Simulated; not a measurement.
SnHEt3 (C6H16Sn). Charge 0, multiplicity 1. Geometry r2SCAN-D4/def2-SVP, basis def2-TZVP.

```
run  HOMO (eV)  LUMO (eV)
  A      -6.77       0.36
  B      -6.24       0.39
  C      -7.16       0.72
  D      -6.03      -0.09
  E      -5.90      -0.07
```

In the def2 sets Sn takes a core potential; there is no spin–orbit coupling. HSE06 is defined as in plane-wave codes, on full-range PBE exchange.

**Question.** The runs used BLYP, HSE06, PBE, PBE0, r2SCAN. Estimate which is which.

**Answer.** A HSE06 (range-separated); B r2SCAN (0 % exact exchange); C PBE0 (25 % exact exchange); D PBE (0 % exact exchange); E BLYP (0 % exact exchange). Exact exchange lowers occupied and raises empty levels; among semilocal functionals meta-GGAs tend to open the gap a little, and such runs are hard to tell apart. The gap grows from 5.83 eV (BLYP) to 7.88 eV (PBE0).

Run times: 5 timed runs behind this (inputs of 23 atoms) took 4.8 to 8.5 s of wall time each (median 7 s), on one NVIDIA H100 GPU, with 2 threads of AMD EPYC 7R13. The hosts and some GPUs were shared, so the times are rough. The program was a development build.
